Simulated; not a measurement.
The numbers below are computed, except where a source is named.
Valence configurations of Bh IV (all share [Rn]). Code: a radial shooting solver on a logarithmic mesh with Libxc functionals. Model: scalar-relativistic Kohn-Sham, LDA (Slater exchange, Perdew-Wang correlation), spin-polarised, spherical densities, point nucleus; open shells are filled with parallel spins first (spin-orbit coupling, left out, can overturn this in heavy ions). Energies are relative to 5f14 6d4; eigenvalues in eV for spin up.

| valence | E (eV) | moment (Bohr magnetons) | e(5f) | e(6d) | e(7p) | e(7s) |
|---|---|---|---|---|---|---|
| 5f14 6d4 | 0.000 | 4 | -65.306 | -32.189 | - | - |
| 5f13 6d5 | 34.594 | 6 | -71.778 | -33.962 | - | - |
| 5f13.5 6d4 7s0.5 | 16.895 | 5 | -69.648 | -33.797 | - | -33.550 |
| 5f12 6d4 7p2 | 102.02 | 8 | -86.810 | -41.662 | -25.807 | - |
| 5f13 6d4 7p1 | 47.115 | 6 | -75.967 | -36.914 | -23.801 | - |
| 5f13 6d4 7s1 | 35.279 | 6 | -74.052 | -35.416 | - | -34.529 |
| 5f13.5 6d4.5 | 16.815 | 5 | -68.537 | -33.085 | - | - |
| 5f12 6d4 7s2 | 79.368 | 6 | -83.102 | -38.466 | - | -36.013 |
| 5f11 6d5 7s2 | 124.01 | 8 | -89.824 | -40.281 | - | -36.863 |
| 5f14 6d3 7p1 | 11.218 | 4 | -69.417 | -35.055 | -23.290 | - |

NIST lists [Rn] 5f14 6d4 as the ground configuration; this level of theory agrees among the configurations tried. The energies are those of spherical high-spin densities, not of single terms.

Cost: 10 timed runs behind this needed 0.37 to 0.4 s of wall time each (median 0.39 s), on one thread of Arm Neoverse V2. The hosts were shared, so the times are rough.
